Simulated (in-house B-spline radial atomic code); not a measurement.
Whole-atom quantities along the 79-electron series, configuration [Xe] 4f14 5d10 6s1. Computed with an all-electron radial atomic-structure program (B-spline basis): non-relativistic Hartree-Fock, average of the configuration, point nuclei.

This level leaves out relativity, spin-orbit splitting included, which matters for heavy ions.

| ion | Z | E/Z² (Eh) | Σ<r²> (bohr²) | n(0)/Z³ (bohr⁻³) | Lamb diamagnetic shielding (ppm) | repulsion over attraction |
| --- | --- | --- | --- | --- | --- | --- |
| Np14+ | 93 | -3.0387 | 19.742 | 0.72198 | 11769.9 | 0.14761 |
| Pu15+ | 94 | -3.0499 | 18.808 | 0.72226 | 11926.3 | 0.1466 |
| Am16+ | 95 | -3.061 | 17.947 | 0.72255 | 12082.6 | 0.14559 |
| Cm17+ | 96 | -3.0719 | 17.152 | 0.72282 | 12238.8 | 0.14458 |
| Bk18+ | 97 | -3.0826 | 16.415 | 0.7231 | 12395 | 0.14358 |
| Cf19+ | 98 | -3.0932 | 15.729 | 0.72336 | 12551.1 | 0.14259 |
| Es20+ | 99 | -3.1036 | 15.09 | 0.72363 | 12707.2 | 0.14159 |
| Fm21+ | 100 | -3.1139 | 14.493 | 0.72389 | 12863.3 | 0.14061 |
| Md22+ | 101 | -3.124 | 13.934 | 0.72415 | 13019.3 | 0.13963 |
| No23+ | 102 | -3.134 | 13.41 | 0.7244 | 13175.3 | 0.13866 |

Task: With what power of Z does the column «Σ<r²> (bohr²)» change over this range?

Result: A fit of the logarithm of its size against log Z from Z = 93 to 102 has slope -4.18. Unscreened non-relativistic hydrogenic orbitals would give -2.

Run times: 10 timed runs behind this needed 0.08 to 0.13 s of wall time each (median 0.12 s), on one thread (processor not recorded).
